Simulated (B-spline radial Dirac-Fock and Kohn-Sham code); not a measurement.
These are calculated numbers from a radial atomic solver; the model is Dirac-Fock ΔSCF + Breit + QED. Free neutral atoms.

Q: Order these X-ray lines by photon energy, lowest first.
A. Hf Kα2
B. Th Kβ2''
C. At Kβ1
D. Tl Kα1
E. Fm Kα1
F. Os Kβ2''

A: A (54601.4 eV), D (72868.6 eV), F (73313.7 eV), C (92303.1 eV), B (108464.8 eV), E (121052.9 eV).
